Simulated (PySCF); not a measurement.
Positional isomers: azulene boryl. All species are isolated molecules in the gas phase. One relaxed conformer stands for each flexible species; it need not be the lowest. Strings in code marks are SMILES.

The HOMO from two functionals at the same geometries (PBE0-D3(BJ)/def2-SVP), both in PySCF: PBE-D3(BJ)/def2-TZVP and PBE0-D3(BJ)/def2-TZVP. 

```json
[
 {"species": "`c1c2cccc-2ccc(B)c1`", "PBE-D3(BJ)/def2-TZVP (eV)": "-5.19", "PBE0-D3(BJ)/def2-TZVP (eV)": "-5.93"},
 {"species": "`Bc1ccc2cccccc1-2`", "PBE-D3(BJ)/def2-TZVP (eV)": "-5.45", "PBE0-D3(BJ)/def2-TZVP (eV)": "-6.19"},
 {"species": "`Bc1cccc2cccc-2c1`", "PBE-D3(BJ)/def2-TZVP (eV)": "-5.37", "PBE0-D3(BJ)/def2-TZVP (eV)": "-6.09"},
 {"species": "`c1cc2-c(c1)ccccc2B`", "PBE-D3(BJ)/def2-TZVP (eV)": "-5.11", "PBE0-D3(BJ)/def2-TZVP (eV)": "-5.87"}
]
```

Over these rows, drawn at random from the members with no instability flagged (it was tested for open shells, ions and some series alone), PBE minus PBE0-D3(BJ): mean +0.74 eV, from +0.71 eV to +0.76 eV.
